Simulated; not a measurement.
Ideal-gas functions of ClGeH$_{2}$S (`[SH][GeH][Cl]`) radical at 800 K and 1 bar, from a frequency run at PBE0-D4/def2-TZVP.

Molar mass 142.15 g/mol, point group C1 (symmetry number 1), electronic degeneracy 2, moments of inertia 61.589, 223.102, 279.185 u Å². Harmonic wavenumbers (cm⁻¹, unscaled): 119, 216, 393, 413, 532, 622, 784, 2054, 2713.

Use S(trans) = R[1.5 ln M + 2.5 ln T − 1.1517]; rotational temperatures θ = 24.2544 K / I; S(rot) = R[ln(√π/σ · √(T³/θAθBθC)) + 1.5]; for each mode x = 1.438777 ν̃/T, S = R[x/(eˣ − 1) − ln(1 − e⁻ˣ)] and H = RT x/(eˣ − 1); 1 cm⁻¹ = 0.0119627 kJ/mol; R = 8.31446 J/(mol·K).

Question: By hand: the entropy, in J/(mol·K).

Answer: Translation 191.2. Rotation: θ = 0.3938, 0.1087, 0.0869 K, giving 123.9. Vibration, mode by mode: 21.15, 16.23, 11.37, 10.98, 8.99, 7.80, 6.11, 0.99, 0.37, in all 84.0. Electronic 5.8. Sum 404.9 J/(mol·K).

Question: By hand: H − E and G − E in kJ/mol, counted from the electronic energy.

Answer: Zero-point energy ½ × 7846 × 0.0119627 = 46.9; thermal vibration 32.0; translation, rotation and pV give 4 RT = 26.6. H − E = 105.5 kJ/mol, and G − E = 105.5 − 800 × 404.9/1000 = -218.4 kJ/mol.

Vibration gives 21 % of the entropy, 21.1 J/(mol·K) of it from the mode under 150 cm⁻¹: soft modes count most, and the harmonic formula is weakest for them. The sum counts one conformer and one mirror image; others add a mixing term.

Wall times of runs on this molecule (5 atoms): PBE0-D4/def2-TZVP relaxation, 47 s; PBE0-D4/def2-TZVP vibrational analysis, 81 s. They ran on 2 threads (processor not recorded). The program was a development build.
